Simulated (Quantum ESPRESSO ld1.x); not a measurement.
Question: All-electron atom: Pu IV in [Rn] 5f3 7s2 (not the ground configuration). Calculated with ld1.x of Quantum ESPRESSO 7.5: scalar-relativistic Kohn-Sham, LDA (Slater exchange, Perdew-Wang correlation), spin-polarised, spherical densities, point nucleus; open shells are filled with parallel spins first. Some entries of the table are withheld. Estimate them.

orbital  occ.  eigenvalue (Ry)  <1/r> (bohr^-1)  r(max) (bohr)
1s down     1         -8993.48            128.0       0.007802
1s up       1         -8993.48            128.0       0.007802
2s up       1         -1698.03            30.15        0.04669
2s down     1         -1698.02            30.15        0.04669
2p up       3         -1399.64            24.82        0.04017
2p down     3         -1399.64            24.82        0.04017
3s up       1         -434.027            11.08         0.1324
3s down     1         -434.000            11.08         0.1324
3p up       3         -351.707            9.593         0.1358
3p down     3         -351.680            9.594         0.1358
3d up       5         -282.877            8.880         0.1110
3d down     5         -282.855            8.880         0.1110
4s up       1         -114.228            4.845         0.2943
4s down     1         -114.208            4.844         0.2943
4p up       3         -87.3730            4.232         0.3159
4p down     3         -87.3549            4.232         0.3159
4d up       5         -61.2633            3.823         0.3187
4d down     5         -61.2434            3.824         0.3187
4f up       7         -33.8755            3.484         0.2752
4f down     7         -33.8477            3.484         0.2752
5s up       1         -28.0349            2.206         0.6076
5s down     1         -27.9461            2.210         0.6071
5p up       3         -19.6002            1.897         0.6765
5p down     3         -19.4886            1.901         0.6757
5d up       5         -10.9543            1.587         0.7609
5d down     5         -10.8224            1.590         0.7596
6s up       1         -6.40975              (1)          1.265
6s down     1         -6.28719              (2)          1.268
6p up       3         -4.20972           0.7965          1.491
6p down     3         -4.11755           0.7888          1.498
5f up       3         -3.03716              (3)         0.9564
5f down     0         -2.90489              (4)         0.9557
7s up       1              (5)           0.4312          2.769
7s down     1              (6)           0.4274          2.792

Answer: 
(1) 6s up <1/r> (bohr^-1): 0.9766
(2) 6s down <1/r> (bohr^-1): 0.9713
(3) 5f up <1/r> (bohr^-1): 1.099
(4) 5f down <1/r> (bohr^-1): 1.092
(5) 7s up eigenvalue (Ry): -1.96720
(6) 7s down eigenvalue (Ry): -1.94600

The calculation behind this needed 1.1 s of wall time on one thread of Intel Xeon at 2.6 GHz. The host was shared with other jobs, which can slow a run.
